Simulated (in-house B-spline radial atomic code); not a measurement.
Ionising Sg4+ with different functionals

Computed with a radial B-spline atomic code at the basis-set limit: scalar-relativistic (spin-free X2C) Hamiltonian, Fermi nucleus of rms radius 5.96664 fm, spin-polarised at highest spin, spherical fractional occupations for the functionals, the average over the highest-spin determinants for Hartree-Fock. The ionisation energy is the difference of two self-consistent energies, [Rn] 5f14 6d2 → [Rn] 5f14 6d1, without Breit or QED terms; ε is the level of the shell that loses the electron (its least bound occupied spin orbital). There is no spin-orbit coupling in this Hamiltonian.

Hybrids are left out here: with spherical fractional occupations of an open shell their exact exchange keeps a self-interaction that integer-occupation calculations don't have.

```
           method          rung  ΔSCF (eV)  -ε(6d) (eV)
     Hartree-Fock  Hartree-Fock      45.34        45.73
         LDA VWN5           LDA      46.79        41.06
         LDA PW92           LDA      46.78        41.05
LDA exchange-only           LDA          ?            ?
              PBE           GGA      46.45        40.75
           PBEsol           GGA      46.50        40.81
             BLYP           GGA      46.37        40.62
             RPBE           GGA      46.33        40.64
             PW91           GGA      46.54        40.84
             BP86           GGA      46.54        40.85
             AM05           GGA      46.49        40.80
             OLYP           GGA          ?            ?
             TPSS      meta-GGA      46.26        40.60
             SCAN      meta-GGA      46.77        41.08
           r2SCAN      meta-GGA      46.30        40.71
            M06-L      meta-GGA      45.55        39.97
          revTPSS      meta-GGA      46.25        40.59
```

Question: What does OLYP give?

Answer: ΔSCF 46.40 eV, and -ε(6d) = 40.70 eV.

Question: What does LDA exchange-only give?

Answer: ΔSCF 45.49 eV, and -ε(6d) = 39.83 eV.

Question: How do they compare with the NIST value?

Answer: NIST lists 47.2 eV ± 0.5 (semi-empirical, ground level to ground level). Errors run from -1.86 to -0.41 eV; LDA VWN5 is closest (-0.41 eV), though others lie within the uncertainty of it, and part of that can be cancellation, since the calculations leave out spin-orbit coupling, Breit-QED terms, multiplet and fine-structure energies. Hartree-Fock also lacks correlation.

Cost: 17 timed runs behind this took 0.4 to 0.81 s of wall time each (median 0.46 s), on one thread (processor not recorded).
